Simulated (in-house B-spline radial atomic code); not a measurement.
Inner levels of moscovium as electrons are removed. A shift is the extra binding of the orbital against the neutral atom ([Rn] 5f14 6d10 7s2 7p3). Computed with an all-electron radial atomic-structure program (B-spline basis): non-relativistic Hartree-Fock, average of the configuration, point nuclei.

For ions that NIST doesn't list, the configuration is carried over from the isoelectronic series.

This level leaves out relativity, spin-orbit splitting included, which matters for heavy ions.

```json
{"ion": "Mc75+", "configuration": "[Kr] 4d4", "shift of 2s (eV)": "4837.38", "shift of 3s (eV)": "4591.48", "shift of 1s (eV)": "4875.31", "radius of 2s (bohr)": "0.054426", "radius of 3s (bohr)": "0.13084", "radius of 1s (bohr)": "0.013129", "Σ<r²> (bohr²)": "1.0894", "change of density at nucleus (bohr⁻³)": "498.55"}
{"ion": "Mc76+", "configuration": "[Kr] 4d3", "shift of 2s (eV)": "4974.78", "shift of 3s (eV)": "4712.11", "shift of 1s (eV)": "5018.34", "radius of 2s (bohr)": "0.054418", "radius of 3s (bohr)": "0.13072", "radius of 1s (bohr)": "0.013129", "Σ<r²> (bohr²)": "1.0227", "change of density at nucleus (bohr⁻³)": "661.13"}
{"ion": "Mc77+", "configuration": "[Kr] 4d2", "shift of 2s (eV)": "?", "shift of 3s (eV)": "?", "shift of 1s (eV)": "?", "radius of 2s (bohr)": "?", "radius of 3s (bohr)": "?", "radius of 1s (bohr)": "?", "Σ<r²> (bohr²)": "?", "change of density at nucleus (bohr⁻³)": "?"}
{"ion": "Mc78+", "configuration": "[Kr] 4d1", "shift of 2s (eV)": "5252.63", "shift of 3s (eV)": "4955.61", "shift of 1s (eV)": "5307.82", "radius of 2s (bohr)": "0.0544", "radius of 3s (bohr)": "0.13047", "radius of 1s (bohr)": "0.013129", "Σ<r²> (bohr²)": "0.89225", "change of density at nucleus (bohr⁻³)": "991.85"}
{"ion": "Mc79+", "configuration": "[Ar] 3d10 4s2 4p6", "shift of 2s (eV)": "?", "shift of 3s (eV)": "?", "shift of 1s (eV)": "?", "radius of 2s (bohr)": "?", "radius of 3s (bohr)": "?", "radius of 1s (bohr)": "?", "Σ<r²> (bohr²)": "?", "change of density at nucleus (bohr⁻³)": "?"}
{"ion": "Mc80+", "configuration": "[Ar] 3d10 4s2 4p5", "shift of 2s (eV)": "5526.77", "shift of 3s (eV)": "5196.01", "shift of 1s (eV)": "5601.34", "radius of 2s (bohr)": "0.054382", "radius of 3s (bohr)": "0.13024", "radius of 1s (bohr)": "0.013129", "Σ<r²> (bohr²)": "0.7592", "change of density at nucleus (bohr⁻³)": "1334.52"}
{"ion": "Mc81+", "configuration": "[Ar] 3d10 4s2 4p4", "shift of 2s (eV)": "5661.23", "shift of 3s (eV)": "5314.12", "shift of 1s (eV)": "5749.38", "radius of 2s (bohr)": "0.054372", "radius of 3s (bohr)": "0.13014", "radius of 1s (bohr)": "0.013129", "Σ<r²> (bohr²)": "0.69074", "change of density at nucleus (bohr⁻³)": "1510.74"}
{"ion": "Mc82+", "configuration": "[Ar] 3d10 4s2 4p3", "shift of 2s (eV)": "5796.47", "shift of 3s (eV)": "5432.8", "shift of 1s (eV)": "5898.39", "radius of 2s (bohr)": "0.054361", "radius of 3s (bohr)": "0.13003", "radius of 1s (bohr)": "0.013129", "Σ<r²> (bohr²)": "0.62306", "change of density at nucleus (bohr⁻³)": "1688.6"}
```

Q: Fill in the row of Mc77+.

A: shift of 2s (eV): 5113.19; shift of 3s (eV): 4833.49; shift of 1s (eV): 5162.51; radius of 2s (bohr): 0.054409; radius of 3s (bohr): 0.1306; radius of 1s (bohr): 0.013129; Σ<r²> (bohr²): 0.95699; change of density at nucleus (bohr⁻³): 825.55.

Q: Fill in the row of Mc79+.

A: shift of 2s (eV): 5393.08; shift of 3s (eV): 5078.47; shift of 1s (eV): 5454.28; radius of 2s (bohr): 0.054392; radius of 3s (bohr): 0.13035; radius of 1s (bohr): 0.013129; Σ<r²> (bohr²): 0.82845; change of density at nucleus (bohr⁻³): 1159.98.

Time and hardware: 9 timed runs behind this took 0.04 to 0.12 s of wall time each (median 0.07 s), on one thread (processor not recorded).
